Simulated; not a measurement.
Gas-phase electronic energies from the program, PBE0-D4/def2-TZVP geometries. CCSD(T)/CBS adds triple-zeta CCSD(T) − MP2 to the extrapolated MP2 energy (def2 sets, frozen cores). Functionals use def2-TZVPP. B3LYP here is the variant with VWN-RPA as its local correlation; programs differ in this. One conformer a species, not always the lowest.

Consider the ligand exchange at the Si–C bond: `C[SiH2]C(N)F` + `N[SiH2]F` → `C[SiH2]N[SiH2]F` + `NCF`.

```json
{"level": "PBE-D4", "ΔE (kcal/mol)": "-17.1"}
{"level": "B3LYP-D4", "ΔE (kcal/mol)": "-19.3"}
{"level": "r2SCAN", "ΔE (kcal/mol)": "-18.7"}
{"level": "PBE0", "ΔE (kcal/mol)": "-18.6"}
{"level": "HF/def2-TZVPP", "ΔE (kcal/mol)": "-23.2"}
{"level": "MP2/def2-TZVPP", "ΔE (kcal/mol)": "-20.8"}
{"level": "MP2/CBS(def2)", "ΔE (kcal/mol)": "-20.5"}
{"level": "CCSD/CBS(def2)", "ΔE (kcal/mol)": "-20.2"}
```

What does CCSD(T)/CBS give? (An estimate is asked.)

Computed: -19.8 kcal/mol. The listed levels differ from it by 2.7, 0.5, 1.1, 1.2, -3.4, -1.0, -0.7, -0.4 kcal/mol.

Largest T1 diagnostic among the species: 0.011.

In def2-TZVPP, CCSD(T) changes the Hartree–Fock value by +3.1 kcal/mol (the triples alone add +0.5 kcal/mol) and MP2 changes it by +2.5 kcal/mol. From PBE to PBE0 (25 % exact exchange), in def2-TZVPP and without D4, ΔE moves by −1.6 kcal/mol.

CCSD(T)/CBS has its own doubt, a few kJ/mol and more with outer-core shells, so smaller differences from it don't rank the levels.

Wall times of runs on species here (7 to 13 atoms): PBE-D4/def2-TZVPP single point (4 runs), 1.1 to 3.3 s each; B3LYP-D4/def2-TZVPP single point (4 runs), 1.4 to 6.5 s each; PBE0-D4/def2-TZVP relaxation (4 runs), 8 to 47 s each; CCSD(T)/def2-TZVPP single point (4 runs), 13 s to 4.8 min each. They ran on 2 to 4 threads of Arm Neoverse V1 or Arm Neoverse V2 (where recorded). Some hosts were shared, and the program was a development build.
